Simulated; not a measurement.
`[CH3][In]([SH])[Cl]` and `[CH3][In]([SH])[SH]` differ in one atom or group.

PBE0-D4/def2-TZVP geometries, multiplicity 1. Each molecule was computed in one conformer, which needn't be the lowest.

Elements past krypton have def2 core potentials.

```csv
property,`[CH3][In]([SH])[Cl]`
HOMO energy (PBE/def2-TZVPP) / eV,-6.45
size of the dipole moment (B3LYP/def2-TZVPP) / D,2.65
HOMO–LUMO gap (PBE0/def2-TZVPP) / eV,6.40
HOMO–LUMO gap (B3LYP/def2-TZVPP) / eV,5.84
LUMO energy (PBE/def2-TZVPP) / eV,-2.12
HOMO energy (PBE0/def2-TZVPP) / eV,-7.66
```

Question: Give the same properties after the change, and the shifts. (Best estimate.)

Answer: Computed: 
```
                                        property  `[CH3][In]([SH])[SH]`  shift
               HOMO energy (PBE/def2-TZVPP) / eV                  -6.04   0.41
size of the dipole moment (B3LYP/def2-TZVPP) / D                   2.38  -0.27
            HOMO–LUMO gap (PBE0/def2-TZVPP) / eV                   6.20  -0.20
           HOMO–LUMO gap (B3LYP/def2-TZVPP) / eV                   5.70  -0.14
               LUMO energy (PBE/def2-TZVPP) / eV                  -1.80   0.32
              HOMO energy (PBE0/def2-TZVPP) / eV                  -7.23   0.43
```

With PBE0 the HOMO rises by 0.43 eV and the LUMO rises by 0.22 eV, so the gap narrows by about 0.21 eV. PBE moves the HOMO by 0.41 eV and ωB97M-V by 0.45 eV. Dipoles are sizes alone; their direction can turn.

B3LYP here is the variant with VWN-RPA as its local correlation; programs differ in this.

Positive LUMOs are unbound, so they and the gaps depend on the basis.

Wall times of runs on species here (8 to 9 atoms): PBE0-D4/def2-TZVPP single point (2 runs), 2.9 to 3.8 s each; B97M-V/def2-TZVPP single point (2 runs), 8.5 to 10 s each; wB97M-V/def2-TZVPP single point (2 runs), 11 to 14 s each; PBE0-D4/def2-TZVP relaxation (2 runs), 27 to 28 s each; PBE0-D4/def2-TZVP vibrational analysis (2 runs), 1.9 to 2.8 min each. They ran on 4 threads of Arm Neoverse V1 or Intel Xeon Platinum 8375C. The hosts were shared with other jobs. The program was a development build.
